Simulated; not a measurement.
One change: `C#C[O][GeH2][SiH3]` becomes `C#COCF`.

PBE0-D4/def2-TZVP geometries, multiplicity 1. Each molecule was computed in one conformer, which needn't be the lowest.

Scalar relativity is left out up to krypton.

```csv
property,`C#C[O][GeH2][SiH3]`
size of the dipole moment (ωB97M-V/def2-TZVPP) / D,2.66
size of the dipole moment (PBE/def2-TZVPP) / D,2.54
HOMO energy (ωB97M-V/def2-TZVPP) / eV,-9.12
HOMO–LUMO gap (PBE/def2-TZVPP) / eV,3.88
LUMO energy (PBE0/def2-TZVPP) / eV,-0.85
size of the dipole moment (B3LYP/def2-TZVPP) / D,2.62
```

(1) Give the same properties after the change, and the shifts. (Estimate.)

Results:

(1) Computed: 
```tsv
property	`C#COCF`	shift
size of the dipole moment (ωB97M-V/def2-TZVPP) / D	1.90	-0.76
size of the dipole moment (PBE/def2-TZVPP) / D	1.71	-0.83
HOMO energy (ωB97M-V/def2-TZVPP) / eV	-9.73	-0.61
HOMO–LUMO gap (PBE/def2-TZVPP) / eV	6.23	2.35
LUMO energy (PBE0/def2-TZVPP) / eV	1.19	2.04
size of the dipole moment (B3LYP/def2-TZVPP) / D	1.88	-0.74
```

With PBE0 the HOMO falls by 0.59 eV and the LUMO rises by 2.04 eV, so the gap widens by about 2.63 eV. PBE moves the HOMO by -0.54 eV and ωB97M-V by -0.61 eV. Dipoles are sizes alone; their direction can turn.

B3LYP here is the variant with VWN-RPA as its local correlation; programs differ in this.

Positive LUMOs are unbound, so they and the gaps depend on the basis.

Wall times of runs on species here (8 to 11 atoms): PBE0-D4/def2-TZVPP single point (2 runs), 2.8 to 4.6 s each; B97M-V/def2-TZVPP single point (2 runs), 9.5 to 12 s each; PBE0-D4/def2-TZVP relaxation (2 runs), 28 to 33 s each; PBE0-D4/def2-TZVP vibrational analysis (2 runs), 1.8 to 4 min each. They ran on 2 to 4 threads of Arm Neoverse V1 or Arm Neoverse V2 (where recorded). Some hosts were shared with other jobs. The program was a development build.
